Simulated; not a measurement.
Loss of Cl2: C2Cl2F4 → C2F4 + Cl2

Species: C2Cl2F4 (dichlorotetrafluoroethane) `FC(F)(Cl)C(F)(F)Cl`, singlet; C2F4 (tetrafluoroethylene) `FC(F)=C(F)F`, singlet; Cl2 (chlorine), singlet. 

Shapes, held fixed at every level: PBE0-D4/def2-TZVP. Flexible molecules stand in one conformer, not always the lowest. Programs: an electronic-structure code. The zero-point and thermal change to 298 K, harmonic and unscaled (PBE0-D4/def2-TZVP), is -3.6 kJ/mol.

Task: Estimate ΔH(298 K) of this reaction.

Result: The highest level, CCSD(T)/CBS estimate, gives ΔH(298 K) = +253.2 kJ/mol; the levels span +228.9 to +276.1. The column of differences is taken from that level and isn't an error. No measured value is set beside it here. The CBS estimate extrapolates MP2 from def2-TZVPP and def2-QZVPP and adds CCSD(T) − MP2 in the triple-zeta set, cores frozen. Core time is wall time times threads, on shared x86 and Arm servers, and rough.

```csv
level,kind,ΔH(298 K) (kJ/mol),less CCSD(T)/CBS estimate,core time (sum over the molecules)
HF/def2-SVP,Hartree–Fock,+254.8,+1.6,–
PBE-D4/def2-TZVPP,GGA,+236.0,-17.2,15 s
B3LYP-D4/def2-TZVPP,global hybrid,+228.9,-24.3,31 s
BHLYP-D4/def2-TZVPP,global hybrid,+249.6,-3.6,23 s
PBE0-D4/def2-TZVPP,global hybrid,+252.4,-0.8,20 s
B2PLYP/def2-TZVPP,double hybrid,+236.9,-16.3,36 s
MP2/def2-TZVPP,perturbation theory,+276.1,+22.9,–
CCSD(T)/CBS estimate,coupled cluster or CI,+253.2,0.0,4 min
```

Run times: 24 of the runs behind this (inputs of 2 to 8 atoms) needed 0.5 to 95 s of wall time each (median 3.5 s), on 2 threads of AMD EPYC 7R13 (where recorded), plus one NVIDIA H100 GPU for 3 of the runs. Some hosts and some GPUs were shared with other jobs. The program was a development build.
